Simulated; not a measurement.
The cluster W2C2⁻. Charge -1, multiplicity 2. Geometry PBE0-D4/def2-TZVP, that of the neutral singlet; atoms count from 1.

```xyz
4

W    -0.5914    1.1459   -0.0403
W     0.5189   -1.1714   -0.1517
C    -1.0622   -0.5370    0.5837
C     1.1347    0.5625   -0.3917
```

In the def2 sets W takes a core potential; there is no spin–orbit coupling. The charge -1 doublet is spin-contaminated (final ⟨S²⟩ up to 1.65, 0.75 for a pure state). The structure comes from a short search, and lower isomers may exist.

(1) Estimate the Mulliken populations from the PBE0/def2-TZVPD orbitals of the program.

(2) Where does the spin sit?

(3) And the Mayer bond orders between heavy atoms (over 0.3)?

## Answers

(1) 
```csv
atom,charge (e),spin (α − β),d electrons
W1,-0.15,0.66,4.30
W2,-0.15,0.66,4.30
C3,-0.35,-0.16,–
C4,-0.35,-0.16,–
```
Mulliken values depend strongly on the basis. With diffuse functions, as here, like atoms can get unlike values, and bond orders can come out too low or too high.

(2) Summed by element: W 1.32, C -0.32, of 1 unpaired in all. Largest on single atoms: W1 0.66, W2 0.66, C3 -0.16.

(3) W1–W2 1.99 (2.57 Å); W1–C3 1.43 (1.86 Å); W1–C4 1.43 (1.86 Å); W2–C3 1.43 (1.86 Å); W2–C4 1.43 (1.86 Å).
